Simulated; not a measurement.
The einsteinium ion Es25+, 74 electrons, occupied as [Xe] 4f14 5d6. Method: scalar-relativistic Kohn-Sham, PBE, spin-unpolarised, spherical densities, finite nucleus; Fermi nuclear charge, rms radius 5.85 fm (estimated from 0.836 A^(1/3) + 0.57 fm); computed with a radial shooting solver on a logarithmic mesh with Libxc functionals.

Unscreened Slater integrals over Kohn-Sham orbitals (eV).

| integral | value |
|---|---|
| F0(5d,5d) | 36.087 |
| F2(5d,5d) | 19.199 |
| F4(5d,5d) | 13.285 |
| F0(5d,5p) | 37.620 |
| F2(5d,5p) | 19.937 |
| G1(5d,5p) | 25.097 |
| G3(5d,5p) | 16.010 |
| F0(5d,5s) | 39.141 |
| G2(5d,5s) | 18.013 |
| F0(5d,4f) | 45.045 |
| F2(5d,4f) | 13.461 |
| F4(5d,4f) | 6.7976 |
| G1(5d,4f) | 3.8239 |
| G3(5d,4f) | 4.1219 |
| G5(5d,4f) | 3.4934 |
| F0(5p,5p) | 39.460 |
| F2(5p,5p) | 21.291 |
| F0(5p,5s) | 41.321 |
| G1(5p,5s) | 27.190 |
| F0(5p,4f) | 48.305 |
| F2(5p,4f) | 15.673 |
| G2(5p,4f) | 4.6989 |
| G4(5p,4f) | 4.4172 |
| F0(5s,5s) | 43.635 |
| F0(5s,4f) | 52.371 |
| G3(5s,4f) | 6.0576 |
| F0(4f,4f) | 80.689 |
| F2(4f,4f) | 42.147 |
| F4(4f,4f) | 27.349 |
| F6(4f,4f) | 19.958 |

Derived for the open shells (J is the average intra-shell exchange parameter used in DFT+U). 5d: Racah B = F2/49 - 5 F4/441 = 0.2412 eV, C = 35 F4/441 = 1.054 eV, C/B = 4.37, F4/F2 = 0.692, J = (F2 + F4)/14 = 2.320 eV.

The run behind this took 0.15 s of wall time on one thread (processor not recorded).
